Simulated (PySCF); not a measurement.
An excited-state job on AlMe2(hfac), `[CH3][Al]1([CH3])[O]C(=CC(=[O]->1)C(F)(F)F)C(F)(F)F`.

Method: TDDFT CAM-B3LYP/def2-SVPD, vertical, gas phase, core orbitals frozen in the response (PySCF 2.14.0, density-fitted response routines). Geometry: PBE0-D3(BJ)/def2-SVP. The input is one job of a driver script: a line of settings, then coordinates in Å.

Command:
```bash
OMP_NUM_THREADS=2 python probes_run.py task.json out
```

Input:
```
{"job": {"kind": "uv", "xc": "CAM-B3LYP", "basis": "def2-SVPD", "ip": false, "nstates": 15}, "charge": 0, "multiplicity": 1}
Al     1.096851    -0.148992     1.071652
C      0.537121    -0.131752     2.937165
H     -0.560010    -0.116314     3.045076
H      0.927689     0.755407     3.463949
H      0.907190    -1.015034     3.484088
C      2.925238    -0.272689     0.406272
H      2.970551    -0.607740    -0.643131
H      3.536197    -0.972217     1.000581
H      3.428106     0.708436     0.454777
O      0.261585     1.316947     0.190494
C     -0.639461     1.284238    -0.685270
C     -1.075695     2.669684    -1.178626
F     -0.032896     3.312404    -1.688127
F     -1.555062     3.373837    -0.161251
F     -2.017112     2.588814    -2.114400
C     -1.247935     0.140949    -1.211581
C     -0.863929    -1.119911    -0.752862
C     -1.534945    -2.373898    -1.323177
F     -2.129867    -3.043879    -0.343901
F     -0.620196    -3.157234    -1.879790
F     -2.447649    -2.072106    -2.242156
O      0.009721    -1.364130     0.120540
H     -2.018231     0.234831    -1.972060
```

Q: What does the run print?

A: 
```
coarse grid: 22256 points
cycle   1  E = -1261.2243766621  dE =  3.066e+00  |g| = 1.613e+00  |ddm| = 1.083e+01
cycle   2  E = -1260.7328606199  dE =  4.915e-01  |g| = 2.397e+00  |ddm| = 6.677e+00
cycle   3  E = -1261.7077939290  dE = -9.749e-01  |g| = 2.683e-01  |ddm| = 4.576e+00
cycle   4  E = -1261.7206789148  dE = -1.288e-02  |g| = 1.090e-01  |ddm| = 8.574e-01
cycle   5  E = -1261.7228231225  dE = -2.144e-03  |g| = 2.152e-02  |ddm| = 2.351e-01
cycle   6  E = -1261.7229058233  dE = -8.270e-05  |g| = 4.952e-03  |ddm| = 5.604e-02
cycle   7  E = -1261.7229112460  dE = -5.423e-06  |g| = 1.254e-03  |ddm| = 1.923e-02
final grid: 219992 points
cycle   8  E = -1261.9138471701  dE = -5.873e-05  |g| = 6.017e-03  |ddm| = 1.622e-01
cycle   9  E = -1261.9138459996  dE =  1.170e-06  |g| = 6.770e-03  |ddm| = 2.395e-02
cycle  10  E = -1261.9138539371  dE = -7.938e-06  |g| = 7.723e-04  |ddm| = 9.593e-03
cycle  11  E = -1261.9138540331  dE = -9.598e-08  |g| = 3.188e-04  |ddm| = 2.206e-03
cycle  12  E = -1261.9138540526  dE = -1.952e-08  |g| = 9.785e-05  |ddm| = 9.848e-04
cycle  13  E = -1261.9138540544  dE = -1.794e-09  |g| = 1.552e-05  |ddm| = 2.191e-04
cycle  14  E = -1261.9138540545  dE = -7.822e-11  |g| = 5.241e-06  |ddm| = 6.235e-05
converged SCF energy = -1261.9138540545

Static polarisability (au): isotropic 118.850, principal 100.929 124.967 130.653

Singlet excitations
state   eV       nm        f      main configurations
  1   3.7832    327.7   0.03347   H->L 0.98
  2   4.5154    274.6   0.00095   H-3->L 0.97
  3   4.9804    248.9   0.20910   H-1->L 0.97
  4   5.2574    235.8   0.00003   H-2->L 0.81, H-8->L 0.14
  5   6.1019    203.2   0.00001   H-8->L 0.65, H-2->L 0.18, H-7->L 0.11
  6   6.8086    182.1   0.06735   H->L+1 0.88
  7   7.3251    169.3   0.01187   H-5->L 0.98
  8   7.4150    167.2   0.01383   H-4->L 0.94
  9   7.5121    165.0   0.00194   H->L+6 0.33, H->L+4 0.21, H-6->L 0.14
 10   7.5420    164.4   0.00184   H-6->L 0.58, H->L+6 0.11, H-7->L 0.11
 11   7.5891    163.4   0.08481   H->L+2 0.44, H-1->L+1 0.25, H->L+7 0.16
 12   7.6135    162.8   0.00383   H-7->L 0.65, H-6->L 0.22, H-8->L 0.09
 13   7.6241    162.6   0.22506   H->L+3 0.71, H->L+5 0.12
 14   7.9742    155.5   0.00056   H->L+5 0.47, H-2->L+1 0.19, H->L+3 0.13
 15   8.0909    153.2   0.00416   H-11->L 0.88

Triplet excitations (Tamm-Dancoff, eV): 2.6454 4.1655 4.1949 5.0788
```

The SCF starts on a coarse grid where the log names one; the energy can jump when the final grid takes over, and dE then counts from the start density on the new grid. H and L stand for HOMO and LUMO; the number after each pair is its weight.

Q: How does the lowest singlet excitation compare with the HOMO–LUMO gap?

A: HOMO -8.91 eV and LUMO -2.44 eV give a gap of 6.47 eV; S1 at 3.78 eV lies 2.69 eV below it.

Q: Which computed singlet has the largest oscillator strength, and what do all of them sum to?

A: State 13 at 7.62 eV (163 nm), f = 0.225; the 15 states sum to 0.659.

Main results: HOMO -8.91 eV, LUMO -2.44 eV; lowest singlet 3.78 eV; lowest triplet 2.65 eV (Tamm–Dancoff); mean polarisability 118.8 au.

Note that the optimisation stopped short of convergence; the values belong to its last geometry.

On an AMD EPYC 9R45 with 2 threads, no GPU, shared host, this took 2.5 min wall, 5.5 min CPU (with the writing of density and orbital grids) and 3.3 GiB of memory at its peak.

One conformer stands for the species.
Labels such as C1 count atoms from 1, the log's own numbers from 0.
